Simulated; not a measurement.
Reaction (ligand exchange at the In–Br bond): `C[O][In]([Cl])[Br]` + H–F → `C[O][In]([F])[Cl]` + HBr

Calculated with an electronic-structure code (gas phase, PBE0-D4/def2-TZVP geometries, no zero-point term in ΔE). CCSD(T)/CBS is the MP2 limit (def2-TZVPP, def2-QZVPP) plus CCSD(T) − MP2 in def2-TZVPP, frozen cores. This one scheme is used for every species. Functionals use def2-TZVPP. Elements past krypton have def2 core potentials. For Br, In outer-core shells are correlated without core-valence functions, which leaves a few kJ/mol of doubt a bond. Scalar relativity is left out up to krypton. Each species was taken in one conformer, which may not be the lowest.

```
         level  ΔE (kJ/mol)
   LDA (SPW92)         81.8
    r2SCAN0-D4         87.9
  CAM-B3LYP-D4         73.8
       ωB97M-V         79.8
          BLYP         62.6
         BHLYP         81.2
 CCSD/def2-SVP         73.1
MP2/def2-TZVPP         90.9
```

Problem. What does CCSD(T)/CBS give? (An estimate is asked.)

Solution. The program gave: +87.0 kJ/mol. The listed levels differ from it by -5.2, 0.9, -13.2, -7.2, -24.4, -5.8, -13.9, 3.9 kJ/mol.

Largest T1 diagnostic among the species: 0.016.

From BLYP to BHLYP (50 % exact exchange), in def2-TZVPP and without D4, ΔE moves by +18.6 kJ/mol. At CCSD(T), def2-SVP lies −14.0 kJ/mol from the extrapolated value and def2-TZVPP −3.0 kJ/mol. The D4 term adds +6.0 kJ/mol with B3LYP and +3.4 kJ/mol with PBE0; it sums over pairs of atoms, weighted by their polarisabilities, and B3LYP, whose exchange is more repulsive, gets the larger term.

B3LYP here is the variant with VWN-RPA as its local correlation; programs differ in this.

CCSD(T)/CBS has its own doubt, a few kJ/mol and more with outer-core shells, so smaller differences from it don't rank the levels.

Wall times of runs on species here (2 to 8 atoms): PBE0-D4/def2-TZVPP single point (4 runs), 0.15 to 8 s each on 2 to 4 threads; r2SCAN0-D4/def2-TZVPP single point (4 runs), 0.45 to 11 s each on 2 to 4 threads; B97M-V/def2-TZVPP single point (4 runs), 0.45 to 16 s each on 2 to 4 threads; PBE0-D4/def2-TZVP vibrational analysis (4 runs), 1.2 s to 2.2 min each on 2 to 4 threads, plus one NVIDIA H100 GPU for one of the runs. They ran on AMD EPYC 7R13 or Arm Neoverse V1 (where recorded). Some hosts and some GPUs were shared with other jobs. The program was a development build.
